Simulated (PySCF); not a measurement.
**Spin-orbit coupling and the first ionisation energy along the 6p block**

Two-component X2C-1e calculated with PySCF 2.14: MP2 on generalised Hartree-Fock spinors (GMP2), with spin-orbit coupling off and on (screened by Boettger's factors); no Breit or QED terms. Values in eV; the references (NIST) lie between the lowest levels. Elements whose determinants are no pure J levels are left out.

```tsv
element	configurations	spin-free	with spin-orbit	shift	reference
Tl (x2c-TZVPall-2c with one added diffuse shell each of s, p, d, f type, [Kr] 4d10 4f14 frozen)	[Xe] 4f14 5d10 6s2 6p1 → [Xe] 4f14 5d10 6s2	5.234	5.932	0.698	6.108
Pb (x2c-TZVPall-2c with one added diffuse shell each of s, p, d, f type, [Kr] 4d10 4f14 frozen)	[Xe] 4f14 5d10 6s2 6p2 → [Xe] 4f14 5d10 6s2 6p1	6.987	7.146	0.159	7.417
Bi (x2c-QZVPPall-2c, [Kr] 4d10 4f14 frozen)	[Xe] 4f14 5d10 6s2 6p3 → [Xe] 4f14 5d10 6s2 6p2	8.726	7.322	-1.405	7.286
Po (x2c-QZVPPall-2c, [Kr] 4d10 4f14 frozen)	[Xe] 4f14 5d10 6s2 6p4 → [Xe] 4f14 5d10 6s2 6p3	8.138	8.364	0.226	8.418
At (x2c-TZVPall-2c with one added diffuse shell each of s, p, d, f type, [Kr] 4d10 4f14 frozen)	[Xe] 4f14 5d10 6s2 6p5 → [Xe] 4f14 5d10 6s2 6p4	9.811	9.132	-0.679	9.318
Rn (x2c-TZVPall-2c with one added diffuse shell each of s, p, d, f type, [Kr] 4d10 4f14 frozen)	[Rn] → [Xe] 4f14 5d10 6s2 6p5	11.653	10.611	-1.042	10.748
```

The largest shift is at Bi, -1.405 eV, where spin-orbit coupling lowers the species with fewer electrons by more than the one with more (starting occupations 6p1/2^2 6p3/2^1 and 6p1/2^2).

What remains against the references is mostly the basis and correlation beyond MP2.
